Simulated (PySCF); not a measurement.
Below is a simulated gas-phase Si 1s photoelectron spectrum of `C[SiH2][SiH2][SiH2]Cl`.

Every computed line was given a Gaussian of 0.7 eV full width at half maximum and an area set by the number of equivalent atoms; the highest printed point is 100. Theory: delta-SCF UKS SCAN, pcX-2 on the ionised atom, pcseg-1 elsewhere, spin-free X2C in PySCF.

(binding energy (eV), intensity): (1844.9, 0), (1845.0, 0), (1845.1, 1), (1845.2, 3), (1845.3, 7), (1845.4, 14), (1845.5, 25), (1845.6, 40), (1845.7, 60), (1845.8, 79), (1845.9, 94), (1846.0, 100), (1846.1, 96), (1846.2, 83), (1846.3, 64), (1846.4, 46), (1846.5, 30), (1846.6, 20), (1846.7, 17), (1846.8, 20), (1846.9, 27), (1847.0, 37), (1847.1, 46), (1847.2, 51), (1847.3, 51), (1847.4, 45), (1847.5, 36), (1847.6, 25), (1847.7, 16), (1847.8, 9), (1847.9, 5), (1848.0, 2), (1848.1, 1), (1848.2, 0)

Count the maxima, the lines and the sites behind this envelope.

The curve has 2 maxima (at 1846.0 and 1847.2 eV). Under it lie 3 lines from 3 inequivalent silicon sites. At this width some lines have no maximum of their own.

Decompose the envelope and assign each component. Numbering: `[CH3:1][SiH2:2][SiH2:3][SiH2:4][Cl:5]`.

```json
{"position (eV)": "1845.94", "relative area": "1", "line": "Si 1s", "atoms": "Si3", "environment": "SiH2 silicon"}
{"position (eV)": "1846.08", "relative area": "1", "line": "Si 1s", "atoms": "Si2", "environment": "SiH2 silicon"}
{"position (eV)": "1847.25", "relative area": "1", "line": "Si 1s", "atoms": "Si4", "environment": "chlorine-bound silicon"}
```

Lowest listed Si 1s: Si3, bonded to 2 H and 2 Si. Highest, 1.31 eV above it: Si4, bonded to Cl, 2 H and Si. Summing the Pauling electronegativity differences to the bonded atoms, each weighted by its formal bond order, gives +0.60 for the lowest site and +1.86 for the highest; no listed site has a larger sum than the highest.

The curve has no shake-up lines and no vibrational structure. Geometry: PBE0-D3(BJ)/def2-SVP, one conformer, isolated molecule.

Conformer computed: `[CH3:1][SiH2:2][SiH2:3][SiH2:4][Cl:5]`: C1–Si2–Si3–Si4 41°, Si2–Si3–Si4–Cl5 44°.

A run of the PySCF calculation behind this (14 atoms in its input) took 61 s of wall time on one thread of Arm Neoverse V2, with a peak memory of 0.68 GiB. The host was shared with other jobs, which can slow a run.
